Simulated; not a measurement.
HO₂, charge -1, singlet, at a GFN2-xTB geometry (a state made from the parent by changing its charge) (a gas-phase anion, which may not be bound at this level); CCSD(T)/6-311G**.

The input:
Input:
```yaml
crystal:
  periodic: [false, false, false]
  atoms:
    - {symbol: O, position_ang: [0.69941865, -0.35285691, 0.01569218]}
    - {symbol: O, position_ang: [-0.55108711, 0.39386625, -0.01870648]}
    - {symbol: H, position_ang: [-1.18665229, -0.32807469, 0.02411448]}
basis:
  gaussian:
    orbitals: 6-311G__.json
total_charge: -1
magnetization: {spin_polarized: false}
correlation: {method: ccsd_t, electrons: outside_noble_gas}
accuracy: high
```
The basis file holds 6-311G** in the JSON format of the Basis Set Exchange.

Predict the main parts of the log of this run.


```
Functional definition: HF
756 factors; integrals over basis functions are off by at most 3.1e-9 eV
mean field evaluation 1: about -4084.9755 eV, gradient 2.8e1 eV
mean field evaluation 2: about -4084.9822 eV, gradient 2.8e1 eV
mean field evaluation 4: about -4086.5247 eV, gradient 3.1e0 eV
mean field evaluation 8: about -4086.5586 eV, gradient 1.4e-1 eV
mean field evaluation 16: about -4086.1234 eV, gradient 1.7e1 eV
mean field -4086.55869929 eV, -150.1782622299 hartree, gradient 2.0e-8 eV, S^2 0.000000; 0 other end points of the search recorded, 0 dependent functions left out
2 core orbitals not correlated
reference -4086.55869929 eV, -150.1782622299 hartree; 7, 7 occupied and 33, 33 virtual orbitals, 756 factors
second order -10.94883614 eV of doubles, -0.00000000 eV of singles
cycle   1  -10.84203439 eV  change    1.1e-1 eV  update   6.5e-2
cycle   2  -11.13175058 eV  change   -2.9e-1 eV  update   2.0e-2
cycle   3  -11.19580498 eV  change   -6.4e-2 eV  update   9.7e-3
cycle   4  -11.19044311 eV  change    5.4e-3 eV  update   2.2e-3
cycle   5  -11.19166047 eV  change   -1.2e-3 eV  update   1.0e-3
cycle   6  -11.19146761 eV  change    1.9e-4 eV  update   3.1e-4
cycle   7  -11.19131949 eV  change    1.5e-4 eV  update   1.1e-4
cycle   8  -11.19133297 eV  change   -1.3e-5 eV  update   5.1e-5
cycle   9  -11.19133927 eV  change   -6.3e-6 eV  update   2.4e-5
cycle  10  -11.19133262 eV  change    6.6e-6 eV  update   1.3e-5
cycle  11  -11.19134746 eV  change   -1.5e-5 eV  update   5.3e-6
cycle  12  -11.19134252 eV  change    4.9e-6 eV  update   1.8e-6
cycle  13  -11.19134369 eV  change   -1.2e-6 eV  update   8.8e-7
cycle  14  -11.19134335 eV  change    3.5e-7 eV  update   4.5e-7
cycle  15  -11.19134333 eV  change    1.7e-8 eV  update   2.6e-7
cycle  16  -11.19134333 eV  change    1.8e-9 eV  update   1.1e-7
cycle  17  -11.19134324 eV  change    8.5e-8 eV  update   6.1e-8
cycle  18  -11.19134324 eV  change    7.7e-9 eV  update   3.1e-8
cycle  19  -11.19134327 eV  change   -3.0e-8 eV  update   2.0e-8
cycle  20  -11.19134322 eV  change    4.8e-8 eV  update   8.7e-8
cycle  21  -11.19134321 eV  change    5.3e-9 eV  update   2.7e-8
cycle  22  -11.19134321 eV  change   -1.9e-9 eV  update   1.1e-8
cycle  23  -11.19134322 eV  change   -2.7e-9 eV  update   4.5e-9
cycle  24  -11.19134322 eV  change    1.3e-9 eV  update   1.5e-9
cycle  25  -11.19134321 eV  change   8.4e-10 eV  update  5.0e-10
perturbative correction -0.31847124 eV, -0.0117036023 hartree
Total energy: -4098.06851375 eV, -150.6012401096 hartree
```
